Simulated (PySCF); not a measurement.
F₂OTi, multiplicity 1. Atoms are numbered in the order given.

```xyz
4

Ti     0.1267    -0.0324     0.0000
O     -0.1161    -1.6075     0.0000
F     -0.1033     0.7540     1.5782
F     -0.1033     0.7540    -1.5782
```

The structure is a stationary point at B3LYP-D3(BJ)/def2-SVP. The multiplicity is an assumed one; other spin states were not compared.

Method: PBE/def2-TZVPD run with PySCF.

Mulliken values depend strongly on the basis, most of all with diffuse functions as here. ESP charges are fitted to the potential on shells at 1.4 to 2.0 van der Waals radii. Atomic charges (e):

| atom | ESP fit | IAO | meta-Löwdin | Mulliken |
|---|---|---|---|---|
| Ti1 | [?] | 1.45 | 1.42 | 1.77 |
| O2 | [?] | -0.48 | -0.46 | -0.62 |
| F3 | [?] | -0.48 | -0.48 | -0.57 |
| F4 | [?] | -0.48 | -0.48 | -0.57 |

Task: Complete the blanks. (The exact figures need the calculation; the answer reports its results.)

Result: 
- Ti1, ESP fit: 1.53
- O2, ESP fit: -0.60
- F3, ESP fit: -0.46
- F4, ESP fit: -0.46
